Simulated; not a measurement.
Calculated with an electronic-structure code (gas phase, PBE0-D4/def2-TZVP geometries, no zero-point term in ΔE). CCSD(T)/CBS adds triple-zeta CCSD(T) − MP2 to the extrapolated MP2 energy (def2 sets, frozen cores). Functionals use def2-TZVPP. def2 core potentials past Kr. For Ge, Se, Sn outer-core shells are correlated without core-valence functions, which leaves a few kJ/mol of doubt a bond. Scalar relativity is left out up to krypton. Each species was taken in one conformer, which may not be the lowest.

`C[O][Sn]([CH3])([SH])[Cl]` + `[CH3][GeH]([OH])[SeH]` → `C[O][GeH]([CH3])[SeH]` + `C[O][SnH]([SH])[Cl]`  (substitution at a C–Sn bond)

| level | ΔE (kJ/mol) |
| --- | --- |
| ωB97X-V | 93.1 |
| B2PLYP | 99.7 |
| PBE | 96.9 |
| PBE0 | 98.1 |
| HF/def2-TZVPP | 89.4 |
| MP2/def2-TZVPP | 110.5 |
| MP2/def2-QZVPP | 113.0 |
| MP2/CBS(def2) | 114.9 |

Question: What does CCSD(T)/CBS give? (An estimate is asked.)

Answer: The calculation gave: +105.2 kJ/mol. The listed levels differ from it by -12.1, -5.5, -8.3, -7.1, -15.8, 5.3, 7.8, 9.7 kJ/mol.

Largest T1 diagnostic among the species: 0.013.

In def2-TZVPP, CCSD(T) changes the Hartree–Fock value by +11.5 kJ/mol (the triples alone add +1.0 kJ/mol) and MP2 changes it by +21.2 kJ/mol.

CCSD(T)/CBS has its own doubt, a few kJ/mol and more with outer-core shells, so smaller differences from it don't rank the levels.

Wall-clock times of runs on species here (10 to 13 atoms): PBE0-D4/def2-TZVPP single point (4 runs), 2.8 to 15 s each on 2 to 4 threads, plus one NVIDIA H100 GPU for 2 of the runs; PBE0-D4/def2-TZVP vibrational analysis, 2.4 min on 4 threads. They ran on AMD EPYC 7R13 or Arm Neoverse V2 (where recorded). Some hosts and some GPUs were shared with other jobs. The program was a development build.
